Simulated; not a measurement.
`OC[SiH](O)F` and `N[SiH2][SiH](O)F` differ in one atom or group.

PBE0-D4/def2-TZVP geometries, multiplicity 1. Each molecule was computed in one conformer, which needn't be the lowest.

| property | `OC[SiH](O)F` |
| --- | --- |
| HOMO energy (PBE0/def2-TZVPP) / eV | -7.76 |
| HOMO energy (B3LYP/def2-TZVPP) / eV | -7.55 |
| HOMO–LUMO gap (PBE/def2-TZVPP) / eV | 5.57 |
| size of the dipole moment (ωB97M-V/def2-TZVPP) / D | 1.32 |
| LUMO energy (B3LYP/def2-TZVPP) / eV | -0.05 |
| LUMO energy (PBE0/def2-TZVPP) / eV | 0.28 |

Question: Give the same properties after the change, and the shifts. (An estimate is asked.)

Answer: The calculation gave: 
| property | `N[SiH2][SiH](O)F` | shift |
| --- | --- | --- |
| HOMO energy (PBE0/def2-TZVPP) / eV | -7.57 | 0.19 |
| HOMO energy (B3LYP/def2-TZVPP) / eV | -7.38 | 0.17 |
| HOMO–LUMO gap (PBE/def2-TZVPP) / eV | 4.87 | -0.70 |
| size of the dipole moment (ωB97M-V/def2-TZVPP) / D | 3.37 | 2.05 |
| LUMO energy (B3LYP/def2-TZVPP) / eV | -0.80 | -0.75 |
| LUMO energy (PBE0/def2-TZVPP) / eV | -0.58 | -0.86 |

With PBE0 the HOMO rises by 0.19 eV and the LUMO falls by 0.86 eV, so the gap narrows by about 1.05 eV. PBE moves the HOMO by -0.04 eV and ωB97M-V by 0.40 eV. Dipoles are sizes alone; their direction can turn.

B3LYP here is the variant with VWN-RPA as its local correlation; programs differ in this.

Positive LUMOs are unbound, so they and the gaps depend on the basis.

Wall-clock times of runs on species here (10 to 11 atoms): PBE0-D4/def2-TZVPP single point (2 runs), 2.6 to 2.7 s each; B97M-V/def2-TZVPP single point, 4 s; wB97M-V/def2-TZVPP single point (2 runs), 9.5 to 11 s each; PBE0-D4/def2-TZVP relaxation (2 runs), 33 to 44 s each; PBE0-D4/def2-TZVP vibrational analysis, 91 s. They ran on 4 threads of Arm Neoverse V1 or Arm Neoverse V2 (where recorded). Some hosts were shared with other jobs. The program was a development build.
